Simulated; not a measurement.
Telling isomers of C2H3InO apart by their spectra

These gas-phase data were calculated for one isomer of C2H3InO at PBE0-D3(BJ)/def2-SVP (harmonic, unscaled wavenumbers; equilibrium rotational constants with average atomic masses):

- rotational constants: 20.78, 1.696, 1.568 GHz
- all wavenumbers above 1500 cm⁻¹: 3274, 3162, 3094, 1702

Candidates:

(1) `C=[C](O)[In]`, a singlet
(2) `C=C[O][In]`, a singlet

Which candidate do the data belong to?

Candidate (2). No mode falls between 3300 and 4000 cm⁻¹, where the O–H stretch of (1) would stand.

The same quantities for all candidates:

```
     rotational constants (GHz)  wavenumbers above 1500 cm⁻¹  E above the lowest, PBE0-D3(BJ)/def2-SVP (kcal/mol)
(1)         10.88, 2.041, 1.718       3730, 3210, 3091, 1645                                                 29.2
(2)         20.78, 1.696, 1.568       3274, 3162, 3094, 1702                                                  0.0
```

Each candidate is one conformer. Atoms past krypton carry core potentials. Programs: an electronic-structure code.

Cost: 4 timed runs behind this (inputs of 7 atoms) needed 43 s to 2.4 min of wall time each, on 2 threads of Intel Xeon at 2.5 GHz (Skylake/Cascade Lake). The hosts were shared with other jobs. The program was a development build.
